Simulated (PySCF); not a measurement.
LuF3(MeCN)3 at several levels of theory

Computed with PySCF 2.14.0 (density fitting, no spin-orbit coupling) at the geometry relaxed with B3LYP:

```xyz
22
LuF3(MeCN)3 (singlet in the valence; each metal's 4f electrons, 14 of them, lie in its core potential, out of spins and levels)
Lu    0.0000    0.0000    0.2252
F     1.8649    0.0000    0.9843
F    -0.9324    1.6150    0.9843
F    -0.9324   -1.6150    0.9843
N     0.9593    1.6616   -1.4993
C     1.5235    2.6388   -1.7465
C     2.2375    3.8755   -2.0272
H     2.3270    4.0304   -3.1130
H     1.6944    4.7246   -1.5856
H     3.2444    3.8297   -1.5856
N    -1.9187    0.0000   -1.4993
C    -3.0470    0.0000   -1.7465
C    -4.4750    0.0000   -2.0272
H    -4.6540    0.0000   -3.1130
H    -4.9388   -0.8949   -1.5855
H    -4.9388    0.8949   -1.5856
N     0.9593   -1.6616   -1.4993
C     1.5235   -2.6388   -1.7465
C     2.2375   -3.8755   -2.0272
H     2.3270   -4.0305   -3.1130
H     3.2444   -3.8297   -1.5856
H     1.6944   -4.7246   -1.5856
```

```csv
level,basis,state,HOMO (eV),gap (eV),charge on Lu1 (e),population of f-type functions on Lu1 (polarisation alone where 4f lies in the core),dipole about the centre of mass (D),largest force component (eV/Å)
B3LYP,"Lu lcecp-1-SVP with ECP60, F def2-SVP, N def2-SVP, C def2-SVP, H def2-SVP",singlet,-7.51,7.32,0.89,0.08,11.50,0.02
r2SCAN,the same,singlet,-6.33,5.57,0.94,0.08,11.43,0.71
```

In the lcecp rows the 4f levels are missing from HOMO and gap, and the state counts the valence alone.

Charges are Mulliken's, which hang on the basis. The relaxation used the grid (50, 194), these runs (75, 302) or, all-electron (x2c bases, spin-free X2C Hamiltonian), (99, 590).

Question: A further run in the first row's basis gives HOMO (eV) -5.90, gap (eV) 4.92, charge on Lu1 (e) 0.69, population of f-type functions on Lu1 (polarisation alone where 4f lies in the core) 0.08, dipole about the centre of mass (D) 11.14, largest force component (eV/Å) 1.49. Which level was it?
A. CAM-B3LYP
B. PBE
C. TPSSh

Answer: B. The others give HOMO -6.76 eV (TPSSh); -9.34 eV (CAM-B3LYP).

In the first row's basis the gap widens with exact exchange: 4.9 to 5.6 eV for PBE, r2SCAN (none); 6.3 to 7.3 eV for TPSSh, B3LYP (a fixed share); 10.6 eV for CAM-B3LYP (rising or full at long range).

No frequency check is given that shows the relaxed geometry to be a minimum. An lcecp potential fixes the number of 4f electrons, so in runs with it no electron can move into or out of that shell.

Cost: 5 timed runs behind this (inputs of 22 atoms) took 26 to 49 s of wall time each (median 42 s), on 4 threads of Arm Neoverse V2. The hosts were shared with other jobs.
